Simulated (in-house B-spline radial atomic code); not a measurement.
Whole-atom quantities along the 57-electron series, configuration [Kr] 4d10 4f11. Computed with an all-electron radial atomic-structure program (B-spline basis): non-relativistic Hartree-Fock, average of the configuration, point nuclei.

For ions that NIST doesn't list, the configuration is carried over from the isoelectronic series.

This level leaves out relativity, spin-orbit splitting included, which matters for heavy ions.

```
  ion    Z  E/Z² (Eh)  Σ<r²> (bohr²)  n(0)/Z³ (bohr⁻³)  Lamb diamagnetic shielding (ppm)  repulsion over attraction
Bh50+  107    -3.0756         2.7771           0.72434                           13065.3                    0.10581
Hs51+  108    -3.0823         2.7052           0.72455                           13204.2                    0.10498
Mt52+  109     -3.089         2.6361           0.72475                             13343                    0.10416
Ds53+  110          ?              ?                 ?                                 ?                          ?
Rg54+  111     -3.102         2.5057           0.72514                           13620.6                    0.10257
Cn55+  112          ?              ?                 ?                                 ?                          ?
Fl57+  114          ?              ?                 ?                                 ?                          ?
Mc58+  115    -3.1267         2.2728           0.72588                           14175.8                   0.099504
Lv59+  116    -3.1327         2.2198           0.72606                           14314.6                   0.098764
Ts60+  117    -3.1386         2.1686           0.72624                           14453.4                   0.098035
Og61+  118    -3.1444         2.1192           0.72641                           14592.2                   0.097316
```

(1) Fill in the row of Ds53+.

(2) Fill in the row of Cn55+.

(3) Fill in the row of Fl57+.

(4) With what power of Z does the column «Σ<r²> (bohr²)» change over this range?

## Answers

(1) E/Z² (Eh): -3.0955; Σ<r²> (bohr²): 2.5696; n(0)/Z³ (bohr⁻³): 0.72494; Lamb diamagnetic shielding (ppm): 13481.8; repulsion over attraction: 0.10336.

(2) E/Z² (Eh): -3.1083; Σ<r²> (bohr²): 2.4442; n(0)/Z³ (bohr⁻³): 0.72533; Lamb diamagnetic shielding (ppm): 13759.4; repulsion over attraction: 0.10178.

(3) E/Z² (Eh): -3.1207; Σ<r²> (bohr²): 2.3278; n(0)/Z³ (bohr⁻³): 0.7257; Lamb diamagnetic shielding (ppm): 14037; repulsion over attraction: 0.10025.

(4) A fit of the logarithm of its size against log Z from Z = 107 to 118 has slope -2.76. Unscreened non-relativistic hydrogenic orbitals would give -2.

Cost: 11 timed runs behind this took 0.05 to 0.09 s of wall time each (median 0.08 s), on one thread (processor not recorded).
